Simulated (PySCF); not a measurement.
Input for PySCF:
```python
from pyscf import gto, scf, solvent

mol = gto.Mole()
mol.atom = '''
    B    -0.00829614   -0.00706802    0.01970268
    F     1.29199775   -0.19077503   -0.30200049
    O    -0.45875010   -0.44757323    1.21101917
    H     0.21039425   -0.87016956    1.74816308
    N    -0.83204018    0.63390601   -0.90016760
    H    -1.80449370    0.80370587   -0.72899744
    H    -0.49811753    0.96202282   -1.78665468
'''
mol.basis = '6-31g*'
mol.verbose = 4
mol.build()

mf = scf.RHF(mol)
mf = mf.ddCOSMO()
mf.with_solvent.eps = 35.688
mf.kernel()
```

Task: Estimate the total energy that HF/6-31G*, ddCOSMO(acetonitrile) in PySCF returns for this input.

Result: -510.697741 Ry

Task: What is the computed dipole moment (HF/6-31G*, ddCOSMO(acetonitrile))?

Result: 0.73 D

Task: What number of basis functions does HF/6-31G*, ddCOSMO(acetonitrile) give?

Result: 62
